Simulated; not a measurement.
The fermium ion Fm5+, 95 electrons, occupied as [Rn] 5f9 (the NIST ground configuration).

Method: Dirac Kohn-Sham, PBE, spin-unpolarised, spherical densities, finite nucleus; open shells fill j = l - 1/2 first; Fermi nuclear charge, rms radius 5.89 fm (estimated from 0.836 A^(1/3) + 0.57 fm); computed with a radial shooting solver on a logarithmic mesh with Libxc functionals.

Energy parts (eV):
part                       energy
total                  -949020.72
kinetic                1221457.95
electron-nucleus      -2498706.55
Hartree                 343421.77
exchange-correlation    -15193.89

Orbitals (lengths in bohr, moments of r in powers of bohr; <r^-3> diverges for s and p1/2):
| orbital | occ. | eigenvalue (eV) | <r^4> | <r^-3> | <r> |
|---|---|---|---|---|---|
| 1s1/2 | 2 | -142204.0 | 1.242e-07 | - | 0.01201 |
| 2s1/2 | 2 | -27493.62 | 0.00001609 | - | 0.04948 |
| 2p1/2 | 2 | -26633.49 | 8.905e-06 | - | 0.03950 |
| 2p3/2 | 4 | -20787.55 | 0.00001968 | 48050 | 0.05089 |
| 3s1/2 | 2 | -7169.683 | 0.0005712 | - | 0.1294 |
| 3p1/2 | 2 | -6766.607 | 0.0004749 | - | 0.1208 |
| 3p3/2 | 4 | -5390.522 | 0.0008437 | 12370 | 0.1412 |
| 3d3/2 | 4 | -4754.975 | 0.0005221 | 2220 | 0.1211 |
| 3d5/2 | 6 | -4490.568 | 0.0006114 | 1619 | 0.1270 |
| 4s1/2 | 2 | -1960.776 | 0.01112 | - | 0.2792 |
| 4p1/2 | 2 | -1772.425 | 0.01105 | - | 0.2760 |
| 4p3/2 | 4 | -1398.800 | 0.01837 | 3420 | 0.3147 |
| 4d3/2 | 4 | -1101.096 | 0.01835 | 586.7 | 0.3084 |
| 4d5/2 | 6 | -1034.752 | 0.02097 | 415.0 | 0.3195 |
| 4f5/2 | 6 | -642.5561 | 0.01950 | 107.7 | 0.3021 |
| 4f7/2 | 8 | -624.1241 | 0.02078 | 99.55 | 0.3074 |
| 5s1/2 | 2 | -501.7393 | 0.1804 | - | 0.5670 |
| 5p1/2 | 2 | -423.6681 | 0.2074 | - | 0.5835 |
| 5p3/2 | 4 | -326.5602 | 0.3471 | 884.7 | 0.6638 |
| 5d3/2 | 4 | -211.8159 | 0.5237 | 131.0 | 0.7231 |
| 5d5/2 | 6 | -197.3010 | 0.6064 | 91.05 | 0.7498 |
| 5f5/2 | 6 | -70.0753 | 2.348 | 14.12 | 0.9845 |
| 5f7/2 | 3 | -67.7604 | 2.581 | 12.79 | 1.007 |
| 6s1/2 | 2 | -121.1980 | 3.740 | - | 1.210 |
| 6p1/2 | 2 | -96.4061 | 5.392 | - | 1.317 |
| 6p3/2 | 4 | -78.5179 | 9.561 | 157.6 | 1.523 |

The highest occupied level is 5f7/2 at -67.760 eV. The electron density at the nucleus is 1.218e+07 e/bohr^3. For comparison, the ionisation energy in NIST's Atomic Spectra Database is 74 eV (theoretical). In exact Kohn-Sham theory the highest level is minus the ionisation energy, but local and semilocal functionals leave it too shallow, through self-interaction and a potential that decays too fast; potentials with the right tail come closer. Summed over all electrons, <r^2> = 41.43 bohr^2, which gives a Langevin (diamagnetic) susceptibility term of -32.8 x 10^-6 cm^3/mol. The density falls to 0.001 e/bohr^3 at r = 3.05 bohr.

Beside tabulated values, note that spin-unpolarised runs miss the spin-polarisation part of the exchange energy of open shells.

Timing: the run behind this needed 0.15 s of wall time on one thread (processor not recorded).
